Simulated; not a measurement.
```yaml
crystal:
  periodic: [false, false, false]
  atoms:
    - {symbol: C, position_ang: [-1.932865, -1.324896, 2.417857]}
    - {symbol: C, position_ang: [-1.386435, -1.866487, 3.586997]}
    - {symbol: C, position_ang: [-0.015532, -1.842253, 3.897866]}
    - {symbol: C, position_ang: [0.943316, -1.263167, 3.049282]}
    - {symbol: C, position_ang: [0.639668, -0.660149, 1.822742]}
    - {symbol: C, position_ang: [-2.379784, 1.145193, -2.338956]}
    - {symbol: C, position_ang: [1.475981, -0.454288, -2.267183]}
    - {symbol: C, position_ang: [2.797190, -0.161806, -2.624165]}
    - {symbol: C, position_ang: [3.425847, 1.070207, -2.370010]}
    - {symbol: C, position_ang: [2.773000, 2.135250, -1.723644]}
    - {symbol: C, position_ang: [1.449404, 2.083336, -1.271910]}
    - {symbol: C, position_ang: [-3.455267, 0.126144, -0.170492]}
    - {symbol: C, position_ang: [-1.652267, 2.092549, 0.018624]}
    - {symbol: C, position_ang: [-1.706016, -1.302948, -1.584653]}
    - {symbol: Cr, position_ang: [-1.725443, 0.390570, -0.772390]}
    - {symbol: O, position_ang: [-2.806190, 1.616333, -3.314179]}
    - {symbol: O, position_ang: [-4.543800, -0.047350, 0.211191]}
    - {symbol: O, position_ang: [-1.595069, 3.154379, 0.492637]}
    - {symbol: O, position_ang: [-1.683302, -2.347094, -2.099189]}
    - {symbol: P, position_ang: [-0.976662, -0.549150, 1.190057]}
    - {symbol: P, position_ang: [0.431441, 0.683598, -1.463398]}
    - {symbol: H, position_ang: [-3.019823, -1.379977, 2.249199]}
    - {symbol: H, position_ang: [-2.075211, -2.339128, 4.307156]}
    - {symbol: H, position_ang: [0.319798, -2.293848, 4.843571]}
    - {symbol: H, position_ang: [1.999536, -1.283805, 3.366600]}
    - {symbol: H, position_ang: [1.450161, -0.228433, 1.213833]}
    - {symbol: H, position_ang: [1.054967, -1.444196, -2.504475]}
    - {symbol: H, position_ang: [3.378643, -0.947266, -3.136268]}
    - {symbol: H, position_ang: [4.469699, 1.206403, -2.689954]}
    - {symbol: H, position_ang: [3.336207, 3.069946, -1.561957]}
    - {symbol: H, position_ang: [1.008818, 2.962325, -0.774800]}
basis:
  gaussian: {orbitals: cc-pVDZ, nuclear_model: gaussian}
hamiltonian: {xc: {name: HF}}
correlation: {method: mp2, frozen_orbitals: {C: 0}}
scf: {lower_state_search: light}
output: {forces: true}
```

```sh
$ dft run in.yaml --threads 2 --pin off --events-out ev --progress --plain --max-ram 22528MiB --backend cuda --devices 0, --max-vram 18GiB
```

Output, abridged:

```
Functional definition: HF
Error: "frozen_orbitals" has no count for Cr
```

Task: Something in this input is off. What?

Result: Frozen orbitals are typed for one element alone, and the program wants a count for each (the count typed has to fit that element's core, too). The input was rejected before any iteration.

Time and hardware: the calculation behind this (31 atoms in its input) lasted 1.1 s of wall time on one NVIDIA H100 GPU, with 2 threads of AMD EPYC 7R13. The host and GPU were shared, so the time is rough. The program was a development build.
